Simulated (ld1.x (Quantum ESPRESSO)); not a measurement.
## Configuration tests for S (PAW)

S, PAW, made with ld1.x (Quantum ESPRESSO) 7.5 (PBE, scalar-relativistic). Core [He], reference 2s2 2p6 3s2 3p2 (charge +2). Waves: 2s (bound): rcut 0.75, rcutus 0.90 bohr; 3s (bound): rcut 0.75, rcutus 0.90 bohr; 2p (bound): rcut 0.65, rcutus 0.90 bohr; 3p (bound): rcut 0.65, rcutus 0.90 bohr; 3d channel at 0.3 Ry: rcut 0.80, rcutus 1.00 bohr. Local part: all-electron potential smoothed inside 0.75 bohr (lloc = -1). Core correction: a·sin(br)/r model core, default radius (ld1.x builds one for every PAW set, though the input has nlcc=.false.). Augmentation charge: BESSEL, radius 0.50 bohr.

Energies are relative to the spin-unpolarised reference configuration 2s2 2p6 3s2 3p2; without spin polarisation the order of configurations can differ from experiment.

Its overlap operator is not positive definite in a basis up to 400 Ry (lowest eigenvalue s -0.20), so the file is unfit for use: the generalised eigenproblem breaks down once the basis is large enough, and its test numbers describe a broken file.

| valence configuration | charge | ΔE all-electron (eV) | error AE − PS (meV) |
| --- | --- | --- | --- |
| 2s2 2p6 3s2 3p4 | 0 | -34.053 | +1.6 |
| 2s2 2p6 3s2 3p3 | +1 | -22.284 | +0.9 |
| 2s2 2p6 3s2 3p1 | +3 | 34.042 | +0.9 |
| 2s2 2p6 3s1 3p5 | 0 | -23.742 | +4.5 |
| 2s2 2p6 3s2 3p3.5 | +0.5 | -29.393 | +1.4 |
| 2s1 2p6 3s2 3p4 | +1 | 193.261 | +188 |
| 2s2 2p5 3s2 3p4 | +1 | 139.632 | +238 |

The ghost test of this file was not conclusive.

The calculation behind this took 3.5 s of wall time on one thread (processor not recorded).
